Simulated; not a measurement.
Exchange energies: the exact (Fock) value of the Kohn-Sham orbitals and density-functional approximations, in hartree. Species: Og [Rn] 5f14 6d10 7s2 7p6; Sc3+ [Ar]; As3+ [Ar] 3d10 4s2; Sb3+ [Kr] 4d10 5s2. All-electron calculation, non-relativistic Kohn-Sham, exchange-only PBE, spin-polarised, spherical densities, point nucleus. Program: a radial shooting solver on a logarithmic mesh with Libxc functionals. Every spin shell is full or empty, so the densities are truly spherical. Functionals are evaluated on that one density, not self-consistently.

[
 {"functional": "exact", "Og": "-645.688", "Sc3+": "-37.2906", "As3+": "-80.4494", "Sb3+": "-162.906"},
 {"functional": "LDA", "Og": "-624.89", "Sc3+": "-34.548", "As3+": "-75.919", "Sb3+": "-155.04"},
 {"functional": "B88", "Og": "-645.76", "Sc3+": "-37.281", "As3+": "-80.626", "Sb3+": "-162.95"},
 {"functional": "revPBE", "Og": "-643.76", "Sc3+": "-37.213", "As3+": "-80.405", "Sb3+": "-162.45"},
 {"functional": "PW91", "Og": "-645.67", "Sc3+": "-37.241", "As3+": "-80.586", "Sb3+": "-162.90"},
 {"functional": "SOGGA", "Og": "-635.52", "Sc3+": "-36.053", "As3+": "-78.450", "Sb3+": "-159.22"},
 {"functional": "B86b", "Og": "-645.26", "Sc3+": "-37.302", "As3+": "-80.635", "Sb3+": "-162.91"},
 {"functional": "EV93", "Og": "-641.59", "Sc3+": "-37.585", "As3+": "-80.670", "Sb3+": "-162.44"},
 {"functional": "revTPSS", "Og": "-639.88", "Sc3+": "-37.073", "As3+": "-79.927", "Sb3+": "-161.41"},
 {"functional": "SCAN", "Og": "-645.13", "Sc3+": "-37.400", "As3+": "-80.716", "Sb3+": "-163.18"},
 {"functional": "Tao-Mo", "Og": "-640.23", "Sc3+": "-37.185", "As3+": "-80.046", "Sb3+": "-161.59"},
 {"functional": "MVS", "Og": "-645.54", "Sc3+": "-37.225", "As3+": "-80.531", "Sb3+": "-163.02"}
]

Run times: 4 timed runs behind this needed 0.18 to 0.53 s of wall time each, on one thread (processor not recorded).
